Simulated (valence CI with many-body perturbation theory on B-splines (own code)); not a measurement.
# At77+: magnetic and hyperfine properties of the levels

Calculated by configuration interaction combined with many-body perturbation theory (CI+MBPT): six valence electrons over a frozen Dirac-Fock core [He], radial functions for each j: 9 s, 9 p, 8 d, 6 f, 3 g, 1 h, with the one-electron correlation potential Σ1, the two-electron term Σ2, the three-electron term Σ3, Breit, model QED; selected CI, second order for the rest, scaled by the run's own slope (own B-spline code, finite nucleus).

The last digits are not significant, and no measured levels were compared; by estimate large intervals hold to a few tenths of a per cent, small ones and those within an open d or f shell to about a per cent. Among the levels kept, up to 1900 cm⁻¹ of a level comes from second order outside the variational space, and about a tenth of that is noise between levels of different J, which matters for small intervals.

A/g_I is the dipole constant over the nuclear g factor μ/I (μ in nuclear magnetons, uniformly magnetised nucleus), B/Q the quadrupole constant per barn. Both hold the static response of the core; the bare values leave it out. Large factors of s and p1/2 electrons are usually good to 5 to 10 %; those of open d and f shells near neutrality can be off by tens of per cent, and small factors of p3/2, d and f electrons come from cancelling terms and can be off by a factor of two or in sign, in half-filled shells by more. B is blank for J = 1/2, where it vanishes, and for nearly pure S terms. Energies count from the lowest level. Levels with J = 0 are left out.

Levels are named by their leading jj configuration (3d3/2^4 stands for four electrons in 3d with j = 3/2), which in mixed levels can hold well under half, so a name can repeat and another be missing. Letters in brackets count levels of one name in rising energy.

```
                             Level  E (eV)      g  A/g_I (MHz)  A/g_I bare  B/Q (MHz/b)  B/Q bare
        (2s^2 2p1/2^2 2p3/2^2) J=2       0  1.291      1290000     1320000        90400     90500
          (2s^2 2p1/2 2p3/2^3) J=1    2685  1.459     -2140000    -2090000     -1320000  -1320000
          (2s^2 2p1/2 2p3/2^3) J=2    2703  1.110      4740000     4750000     -2720000  -2730000
          (2s 2p1/2^2 2p3/2^3) J=2    3194  1.449     1.21e+07    1.20e+07     -2620000  -2620000
          (2s 2p1/2^2 2p3/2^3) J=1    3297  1.136     -9550000    -9390000     -1160000  -1170000
            (2s 2p1/2 2p3/2^4) J=1    5936  1.254     2.99e+07    2.96e+07      -142000   -142000
       (2s^2 2p1/2^2 2p3/2 3s) J=2   11410  1.466      4150000     4150000      2600000   2610000
       (2s^2 2p1/2^2 2p3/2 3s) J=1   11421  1.122     -1560000    -1500000      1320000   1320000
    (2s^2 2p1/2^2 2p3/2 3p1/2) J=1   11564  1.453       504000      541000      1300000   1300000
    (2s^2 2p1/2^2 2p3/2 3p1/2) J=2   11565  1.133      2090000     2100000      2580000   2580000
    (2s^2 2p1/2^2 2p3/2 3p3/2) J=3   12335  1.305       839000      857000      3400000   3410000
    (2s^2 2p1/2^2 2p3/2 3p3/2) J=1   12336  1.312       835000      853000     -1350000  -1350000
    (2s^2 2p1/2^2 2p3/2 3p3/2) J=2   12371  1.301       841000      859000        40500     40600
    (2s^2 2p1/2^2 2p3/2 3d3/2) J=2   12478  1.024       757000      770000        -1130     -1110
    (2s^2 2p1/2^2 2p3/2 3d3/2) J=3   12488  1.048       755000      768000      2720000   2720000
    (2s^2 2p1/2^2 2p3/2 3d3/2) J=1   12493  1.052       753000      766000     -1100000  -1100000
    (2s^2 2p1/2^2 2p3/2 3d5/2) J=4   12664  1.224       533000      543000      2740000   2750000
    (2s^2 2p1/2^2 2p3/2 3d5/2) J=2   12678  1.205       177000      180000     -1810000  -1810000
    (2s^2 2p1/2^2 2p3/2 3d5/2) J=3   12696  1.202       436000      444000      -518000   -518000
    (2s^2 2p1/2^2 2p3/2 3d5/2) J=1   12712  1.085      -838000     -858000       301000    301000
   (2s^2 2p1/2 2p3/2^2 3s) J=2 [a]   14080  1.567      1840000     1850000       126000    126000
   (2s^2 2p1/2 2p3/2^2 3s) J=1 [a]   14094  1.286     -5010000    -4930000        33400     33400
       (2s^2 2p1/2 2p3/2^2 3s) J=3   14103  1.286      5530000     5520000        -5420     -5440
   (2s^2 2p1/2 2p3/2^2 3s) J=2 [b]   14115  1.005      2900000     2930000       -33600    -33600
   (2s^2 2p1/2 2p3/2^2 3s) J=1 [b]   14176  1.286     1.40e+07    1.39e+07       -16500    -16600
(2s^2 2p1/2 2p3/2^2 3p1/2) J=1 [a]   14228  1.622     -2940000    -2880000        49400     49500
(2s^2 2p1/2 2p3/2^2 3p1/2) J=2 [a]   14236  1.181      2050000     2060000        11500     11500
    (2s^2 2p1/2 2p3/2^2 3p1/2) J=3   14252  1.065      4150000     4150000       -22500    -22500
(2s^2 2p1/2 2p3/2^2 3p1/2) J=2 [b]   14306  1.283      2000000     2030000        73800     73900
(2s^2 2p1/2 2p3/2^2 3p1/2) J=1 [b]   14318  0.618      9810000     9780000        -3880     -3880
       (2s 2p1/2^2 2p3/2^2 3s) J=3   14519  1.515     1.04e+07    1.03e+07       238000    238000
   (2s 2p1/2^2 2p3/2^2 3s) J=2 [a]   14556  1.350     1.04e+07    1.03e+07       120000    121000
```

Time and hardware: the calculation behind this took 5.1 min on one thread of Intel Xeon at 2.3 GHz. The host was shared, so the time is rough.
